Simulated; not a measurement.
The numbers below are computed, except where a source is named.
Bh16+, configuration [Rn] 5f5 (the NIST ground configuration).

Code: a radial shooting solver on a logarithmic mesh with Libxc functionals. Model: scalar-relativistic Kohn-Sham, PBEsol, spin-polarised, spherical densities, point nucleus; open shells are filled with parallel spins first (spin-orbit coupling, left out, can overturn this in heavy ions).

Energy parts (eV):
part                       energy
total                 -1128506.98
kinetic                1457281.81
electron-nucleus      -2943942.47
Hartree                 374526.46
exchange-correlation    -16372.78

Orbitals (lengths in bohr, moments of r in powers of bohr; <r^-3> diverges for s and p1/2):
| orbital | occ. | eigenvalue (eV) | <r^2> | <r^-3> |
|---|---|---|---|---|
| 1s down | 1 | -171098.1 | 0.0001633 | - |
| 1s up | 1 | -171098.1 | 0.0001633 | - |
| 2s up | 1 | -34356.68 | 0.002393 | - |
| 2s down | 1 | -34356.60 | 0.002393 | - |
| 2p up | 3 | -26564.21 | 0.002398 | 93410 |
| 2p down | 3 | -26564.13 | 0.002398 | 93410 |
| 3s up | 1 | -9349.807 | 0.01550 | - |
| 3s down | 1 | -9348.379 | 0.01549 | - |
| 3p up | 3 | -7259.348 | 0.01808 | 24110 |
| 3p down | 3 | -7257.779 | 0.01808 | 24120 |
| 3d up | 5 | -5893.508 | 0.01533 | 2255 |
| 3d down | 5 | -5892.227 | 0.01533 | 2256 |
| 4s up | 1 | -2853.194 | 0.06944 | - |
| 4s down | 1 | -2852.237 | 0.06945 | - |
| 4p up | 3 | -2175.585 | 0.08612 | 6874 |
| 4p down | 3 | -2174.756 | 0.08609 | 6873 |
| 4d up | 5 | -1654.992 | 0.09272 | 603.2 |
| 4d down | 5 | -1654.047 | 0.09265 | 603.2 |
| 4f up | 7 | -1154.757 | 0.08473 | 141.5 |
| 4f down | 7 | -1153.339 | 0.08466 | 141.5 |
| 5s up | 1 | -961.9038 | 0.2686 | - |
| 5s down | 1 | -957.8677 | 0.2678 | - |
| 5p up | 3 | -735.1581 | 0.3491 | 1971 |
| 5p down | 3 | -730.2936 | 0.3484 | 1981 |
| 5d up | 5 | -543.6870 | 0.4354 | 156.9 |
| 5d down | 5 | -538.5540 | 0.4356 | 157.3 |
| 6s up | 1 | -397.3313 | 0.9587 | - |
| 6s down | 1 | -393.9271 | 0.9675 | - |
| 5f up | 5 | -361.4946 | 0.5729 | 29.34 |
| 5f down | 0 | -356.5280 | 0.5771 | 29.25 |
| 6p up | 3 | -320.7785 | 1.273 | 582.9 |
| 6p down | 3 | -318.4499 | 1.286 | 571.7 |
| 6d up | 0 | -251.5208 | 1.696 | 44.91 |
| 6d down | 0 | -249.9884 | 1.714 | 44.14 |
| 7s up | 0 | -214.3661 | 2.828 | - |
| 7s down | 0 | -213.4042 | 2.848 | - |

The highest occupied level is 6p down at -318.45 eV. The configuration is held as typed, so some empty levels lie below it. Summed over all electrons, <r^2> = 22.53 bohr^2, which gives a Langevin (diamagnetic) susceptibility term of -17.8 x 10^-6 cm^3/mol.

Time and hardware: the run behind this took 0.41 s (wall time) on one thread (processor not recorded).
